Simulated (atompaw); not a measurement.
Building the PAW (atompaw) potential for Os (LDA (PW92), scalar-relativistic).

The input file (atompaw 4.2.0.5):

```
Os 76
LDA-PW scalarrelativistic loggrid 2001 logderivrange -3 5 201
6 6 5 4 0 0
6 0 1.5
6 1 0.5
5 2 6
0 0 0
c
c
c
c
c
v
c
c
c
c
v
c
c
v
c
2
2.80 2.55 2.75 1.95
y
0.55
n
y
0.7
n
y
0.15
n
custom rrkj gramschmidtortho besselshape
3 -0.5 ultrasoft
2.80
2.80
2.80
2.80
2.80
2.80
PWSCFOUT
UPFDX 0.0125d0 UPFXMIN -7.d0 UPFZMESH 76.d0
END
```

Command:

```bash
atompaw < Os.input > Os.log
```

Output (summary file):

```
Completed calculations for Os (AE)

 Exchange-correlation type: LDA, Perdew-Wang correlation

 Radial integration grid is logarithmic
 r0 =   9.0108695E-05 h =   6.8482608E-03   n =      2001 rmax =   8.0000000E+01

 Scalar relativistic calculation

 AEatom converged in  36 iterations
   nz     =  76.00
   delta  =       5.371536871506E-15

 All Electron Orbital energies:
  n  l      occupancy      energy
  1  0      2.0000000E+00 -5.4257263E+03
  2  0      2.0000000E+00 -9.4508721E+02
  3  0      2.0000000E+00 -2.1995507E+02
  4  0      2.0000000E+00 -4.6421755E+01
  5  0      2.0000000E+00 -6.8179841E+00
  6  0      1.5000000E+00 -5.1629056E-01
  2  1      6.0000000E+00 -8.2320818E+02
  3  1      6.0000000E+00 -1.8417688E+02
  4  1      6.0000000E+00 -3.4683169E+01
  5  1      6.0000000E+00 -3.8206532E+00
  6  1      5.0000000E-01 -1.3854746E-01
  3  2      1.0000000E+01 -1.4415480E+02
  4  2      1.0000000E+01 -2.0112525E+01
  5  2      6.0000000E+00 -5.3802318E-01
  4  3      1.4000000E+01 -3.9114965E+00

 Total energy
   Total                    :   -34487.84794352985773

 ---
 Completed calculations for Os (SC)

 Exchange-correlation type: LDA, Perdew-Wang correlation

 Radial integration grid is logarithmic
 r0 =   9.0108695E-05 h =   6.8482608E-03   n =      2001 rmax =   8.0000000E+01

 Scalar relativistic calculation

 SCatom converged in   4 iterations
   nz     =  76.00
   delta  =       2.424950353696E-15

 Valence Electron Orbital energies:
  n  l      occupancy      energy
   6  0      1.5000000E+00 -5.1629056E-01
   6  1      5.0000000E-01 -1.3854746E-01
   5  2      6.0000000E+00 -5.3802318E-01

 Total energy
   Total                    :   -34487.84794354329642
   Valence                  :     -677.08334500335809

 PAW parameters:
       lmax =            2
         rc =    2.8100327844340409
        irc =         1512
   rc_shape =    2.5531228887099302
    rc_vloc =    2.7528884398950519
    rc_core =    1.9546756950187372
   Vloc: Non norm-conserving form with l= 3;e=  -5.0000E-01
   Projector type: RRKJ pseudization + Gram-Schmidt ortho.
   Bessel compensation charge shape zeroed at   2.5531E+00

 Number of basis functions     6
 No.   n  nodes  l      Energy         Cp coeff         Occ
  1    6    5    0   -0.5162906E+00  0.1000000E+01  0.1500000E+01
  2  999    6    0    0.5500000E+00  0.1834352E-01  0.0000000E+00
  3    6    4    1   -0.1385475E+00  0.1000000E+01  0.5000000E+00
  4  999    5    1    0.7000000E+00  0.1516964E-01  0.0000000E+00
  5    5    2    2   -0.5380232E+00  0.1000000E+01  0.6000000E+01
  6  999    3    2    0.1500000E+00  0.5126763E+00  0.0000000E+00

 Eigenvalues of overlap operator (in the basis of projectors):
    1        3.00440027E-02
    2        8.27710066E-02
    3        7.26268795E-01
    4        8.07133247E-01
    5        4.92190954E+00
    6        6.69285868E+00

 Orbital leakage outside PAW augmentation regions
   orb  is_core?  %out_of_sphere
   1 0    T           0.00
   2 0    T           0.00
   3 0    T           0.00
   4 0    T           0.00
   5 0    T           0.02
   6 0    F          48.84
   2 1    T           0.00
   3 1    T           0.00
   4 1    T           0.00
   5 1    T           0.21
   6 1    F          83.16
   3 2    T           0.00
   4 2    T           0.00
   5 2    F          10.65
   4 3    T           0.00

 Summary of PAW energies
   Total valence energy     :   -677.08335413360965
   Smooth energy            :     10.64910775753550
   One center               :   -687.73246189114514
   Smooth kinetic           :      8.97546276536107
   Vloc energy              :      0.75372295825858
   Smooth exch-corr         :     -7.30675338179379
   One-center xc            :   -649.29224794101833
```

The run took about 22 s on one core of a shared server CPU.
